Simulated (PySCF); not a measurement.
Spinor energies of Rf⁸⁷⁺ (rutherfordium, charge +87)

Start: [Ne] 3s2 3p5; 3p1/2 filled at m_j = -1/2, +1/2; 3p3/2 filled at m_j = -1/2, +1/2, +3/2. Calculated with PySCF 2.14 in an even-tempered Gaussian basis (17 s from 39 bohr⁻², ratio 2.4; 15 p from 51 bohr⁻², ratio 2.4; 4 d from 170 bohr⁻², ratio 2.6; 4 f from 260 bohr⁻², ratio 2.6): generalised Hartree-Fock with the X2C-1e Hamiltonian and a Gaussian nucleus; one run each with spin-orbit coupling (SO) switched off, then screened by Boettger's factors.

```csv
spinor shell,electrons,"ε, spin-free (eV)","ε, screened SO (eV)",weight of nominal j (screened SO),"rms radius, screened SO (bohr)"
1s1/2,2,-166530.4,-166349.0,1.000,0.0125
2s1/2,2,-39520.8,-39461.9,1.000,0.0504
2p1/2,2,-33012.1,-38546.5,1.000,0.0416
2p3/2,4,-33012.1,-31248.8,1.000,0.0524
3s1/2,2,-15552.7,-15534.2,1.000,0.124
3p1/2,2,-13699.2,-15174.9,1.000,0.116
3p3/2,3,-13699.2,-13206.8,1.000,0.134
```

| quantity | spin-free | screened SO |
| --- | --- | --- |
| E (hartree) | -28032.79408 | -28246.98602 |
| M_J | 3/2 | 3/2 |
| ⟨J²⟩ | 3.750 | 3.750 |
| ⟨L²⟩ | 2.000 | 2.237 |
| ⟨S²⟩ | 0.750 | 0.988 |

Each row is a mean over spinors that exchange with the open shell spreads, by up to 42.980 eV (3s1/2).

Breit and QED terms are absent; they matter most for the inner s and p1/2 levels.

Densities and radii are taken from the X2C orbitals without a picture-change correction, which distorts them close to the nucleus.

Without spin-orbit coupling the j labels of p, d and f shells carry no meaning; the spin-free column gives the mean over the occupied spinors of each nl shell.
